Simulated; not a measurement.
One change: `CC(C)[NH][InH][Cl]` becomes `CC(C)[NH][AlH][Cl]`.

PBE0-D4/def2-TZVP geometries, multiplicity 1. Each molecule was computed in one conformer, which needn't be the lowest.

Elements past krypton have def2 core potentials.

```
                             property  `CC(C)[NH][InH][Cl]`
    HOMO energy (PBE/def2-TZVPP) / eV                 -5.53
  LUMO energy (B3LYP/def2-TZVPP) / eV                 -1.38
    LUMO energy (PBE/def2-TZVPP) / eV                 -1.79
 HOMO–LUMO gap (PBE0/def2-TZVPP) / eV                  5.65
HOMO energy (ωB97M-V/def2-TZVPP) / eV                 -9.07
LUMO energy (ωB97M-V/def2-TZVPP) / eV                  0.31
```

Q: What does the change do to each property? (Best estimate.)

A: Computed: 
```csv
property,`CC(C)[NH][AlH][Cl]`,shift
HOMO energy (PBE/def2-TZVPP) / eV,-5.81,-0.28
LUMO energy (B3LYP/def2-TZVPP) / eV,-0.69,0.69
LUMO energy (PBE/def2-TZVPP) / eV,-1.25,0.54
HOMO–LUMO gap (PBE0/def2-TZVPP) / eV,6.60,0.95
HOMO energy (ωB97M-V/def2-TZVPP) / eV,-9.42,-0.35
LUMO energy (ωB97M-V/def2-TZVPP) / eV,1.10,0.79
```

With PBE0 the HOMO falls by 0.33 eV and the LUMO rises by 0.62 eV, so the gap widens by about 0.95 eV. PBE moves the HOMO by -0.28 eV and ωB97M-V by -0.35 eV.

B3LYP here is the variant with VWN-RPA as its local correlation; programs differ in this.

Positive LUMOs are unbound, so they and the gaps depend on the basis.

Wall times of runs on species here (15 atoms): wB97M-V/def2-TZVPP single point (2 runs), 6.5 to 8.5 s each; PBE0-D4/def2-TZVPP single point (2 runs), 6.5 to 12 s each; PBE0-D4/def2-TZVP relaxation (2 runs), 20 to 61 s each. They ran on one NVIDIA H100 GPU, with 2 threads of AMD EPYC 7R13. The hosts and some GPUs were shared, and the program was a development build.
